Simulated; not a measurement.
Program: an electronic-structure code. Geometries: PBE0-D4/def2-TZVP. ΔE: electronic, gas phase. CBS: MP2 limit from def2 TZ/QZ plus the TZ coupled-cluster correction, frozen cores. This one scheme is used for every species. Functionals use def2-TZVPP. B3LYP here is the variant with VWN-RPA as its local correlation; programs differ in this. For Ge outer-core shells are correlated without core-valence functions, which leaves a few kJ/mol of doubt a bond. Scalar relativity is left out up to krypton. Each species was taken in one conformer, which may not be the lowest.

Consider the cleavage of the Ge–Al bond: `[CH3][GeH2][AlH][Cl]` + `OC=S` → `[CH3][GeH2][O]C=S` + `[AlH2][Cl]`.

```json
{"level": "r2SCAN-D4", "ΔE (kJ/mol)": "-8.9"}
{"level": "B3LYP-D4", "ΔE (kJ/mol)": "-13.7"}
{"level": "PBE", "ΔE (kJ/mol)": "3.8"}
{"level": "MP2/CBS(def2)", "ΔE (kJ/mol)": "-17.0"}
```

Question: What does CCSD(T)/CBS give? (Estimate.)

Answer: The calculation gave: -11.8 kJ/mol. The listed levels differ from it by 2.9, -1.9, 15.6, -5.2 kJ/mol.

Largest T1 diagnostic among the species: 0.018.

In def2-TZVPP, CCSD(T) changes the Hartree–Fock value by +17.9 kJ/mol (the triples alone add +0.6 kJ/mol) and MP2 changes it by +12.8 kJ/mol. From PBE to PBE0 (25 % exact exchange), in def2-TZVPP and without D4, ΔE moves by −3.2 kJ/mol.

CCSD(T)/CBS has its own doubt, a few kJ/mol and more with outer-core shells, so smaller differences from it don't rank the levels.

Wall times of runs on species here (4 to 11 atoms): PBE0-D4/def2-TZVPP single point (4 runs), 0.5 to 4.2 s each; B3LYP-D4/def2-TZVPP single point (4 runs), 0.65 to 7 s each; PBE0-D4/def2-TZVP vibrational analysis (2 runs), 2.9 to 22 s each; CCSD(T)/def2-TZVPP single point (4 runs), 0.85 s to 4.4 min each. They ran on 2 to 4 threads of various Arm Neoverse and Intel Xeon processors. The hosts were shared, so the times are rough. The program was a development build.
